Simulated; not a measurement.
`FC[SiH](F)[AlH2]` → `F[CH2][AlH2]` + `F[SiH]` at 298.15 K and 1 bar (silylene formation by 1,1-elimination).

Calculated with an electronic-structure code (gas phase, PBE0-D4/def2-TZVP geometries, no zero-point term in ΔE). CCSD(T)/CBS is the MP2 limit (def2-TZVPP, def2-QZVPP) plus CCSD(T) − MP2 in def2-TZVPP, frozen cores. This one scheme is used for every species. One conformer a species, not always the lowest.

```
           species  CCSD(T)/CBS energy (Eh)  H − E (kJ/mol)  S (J/(mol·K))
`FC[SiH](F)[AlH2]`               -771.76241           167.8          377.1
    `F[CH2][AlH2]`               -382.22364           124.8          292.3
          `F[SiH]`               -389.46371            32.3          239.1
```

H − E and S are ideal-gas, rigid-rotor, harmonic terms from PBE0-D4/def2-TZVP, for one conformer and one mirror image of each species. 1 Eh = 2625.50 kJ/mol, R = 8.31446 J/(mol·K).

Question: By hand: ΔE, ΔH, ΔS and ΔG.

Answer: ΔE = (-382.22364) + (-389.46371) − (-771.76241) = 0.07506 Eh = 197.1 kJ/mol. Δ(H − E) = 124.8 + 32.3 − 167.8 = -10.7, so ΔH = 186.4 kJ/mol. ΔS = 292.3 + 239.1 − 377.1 = 154.3 J/(mol·K). ΔG = 186.4 − 298.15 × (154.3)/1000 = 140.4 kJ/mol.

Question: By hand: the equilibrium constant, and the temperature at which ΔG would vanish if ΔH and ΔS stayed fixed.

Answer: log₁₀ K = −ΔG/(RT ln 10) = -24.6. ΔG = 0 at ΔH/ΔS = 1208 K.

The number of gas molecules changes by +1, which sets the sign of ΔS. A doubt of 5 kJ/mol in ΔE shifts log₁₀ K by 0.9 here. Other conformers and mirror images would add mixing entropy, several J/(mol·K) or more a flexible species. These are equilibria of isolated gas molecules and say nothing of rates. Largest T1 diagnostic: 0.015 (customary marks: 0.02 for closed shells, 0.045 for open ones).

Wall-clock times of runs on species here (3 to 10 atoms): PBE0-D4/def2-TZVPP single point (3 runs), 0.4 to 2.8 s each; PBE0-D4/def2-TZVP relaxation (3 runs), 3 to 37 s each; MP2/def2-QZVPP single point (2 runs), 8 to 18 s each; PBE0-D4/def2-TZVP vibrational analysis (3 runs), 3.7 to 66 s each. They ran on 2 to 4 threads of Arm Neoverse V1 or Arm Neoverse V2 (where recorded). Some hosts were shared, so the times are rough. The program was a development build.
